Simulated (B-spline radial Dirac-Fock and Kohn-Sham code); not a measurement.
# How the binding energies of Ds³⁵⁺ add up

System: darmstadtium as Ds³⁵⁺, 1s2 2s2 2p6 3s2 3p6 3d10 4s2 4p6 4d10 4f14 5s2 5p6 5d7 (predicted ground configuration); nuclear rms radius 6.0522 fm (A = 282).

Calculated with an atomic code on a B-spline grid, using Dirac-Fock ΔSCF + Breit + QED. Correlation energy is missing from these numbers. Energies are counted from the vacuum level. Subshells whose hole state is unreliable or did not converge are left out.

All terms are in eV, carry their sign (relaxation lowers the binding energy) and add up to the binding energy; ⟨r⟩ is the mean radius of the orbital in the initial state.

```tsv
subshell	−ε (Koopmans)	relaxation	Gaunt	retardation	QED	binding energy	⟨r⟩ (bohr)
1s	184343.6	-109.76	-1019.11	98.55	-494.46	182818.8	0.010
2s	38232.2	-57.97	-140.09	12.00	-93.16	37953.0	0.042
2p1/2	37175.6	-65.80	-230.62	17.11	-18.04	36878.3	0.033
2p3/2	27385.0	-54.33	-127.72	33.92	-13.86	27223.1	0.046
3s	11098.6	-27.59	-30.92	2.96	-21.11	11022.0	0.110
3p1/2	10598.8	-29.77	-48.99	2.81	-4.65	10518.2	0.102
3p3/2	8220.4	-23.97	-26.68	7.42	-4.13	8173.1	0.125
3d5/2	7040.4	-26.53	-15.09	2.43	0.28	7001.5	0.113
4s	3945.5	-8.68	-8.53	0.86	-6.02	3923.2	0.236
4p1/2	3703.9	-9.09	-13.26	0.76	-1.18	3681.1	0.231
4p3/2	3016.3	-6.63	-6.70	2.04	-1.12	3003.9	0.272
4d5/2	2527.0	-6.69	-3.05	0.52	0.12	2517.9	0.274
4f5/2	2038.6	-7.98	-1.14	-0.02	0.43	2029.9	0.253
4f7/2	2005.2	-7.63	-0.41	0.00	0.31	1997.4	0.258
5s	1747.4	-1.48	-2.77	0.28	-1.90	1741.5	0.455
5p1/2	1633.4	-1.51	-4.09	0.23	-0.35	1627.7	0.460
5p3/2	1415.5	-1.02	-2.09	0.68	-0.35	1412.7	0.524
5d	1224.1	-0.92	-1.06	0.17	0.07	1222.4	0.555
```

For the deepest level, K (1s), the Breit terms make up -0.504 % of the binding energy, QED -0.270 % and orbital relaxation -0.060 %.

Spin-orbit splittings: 2p 9655.2 eV, 3p 2345.2 eV, 4p 677.2 eV, 4f 32.47 eV, 5p 215.0 eV.

Going to the tabulated ground configuration of the next ion removes an electron from O4,5 (5d), computed at 1222.4 eV. NIST lists 1208 ± 5 eV as the ionisation energy of this species (theoretical), -14.36 eV from the computed value. Where a p, d or f shell is open in either ion the computed value averages over both j values and all terms, while the table refers to the lowest levels; that difference holds spin-orbit splitting (largest in heavy or highly charged ions), term energies where several electrons share open shells, and correlation, and it can reach 10 % or more.
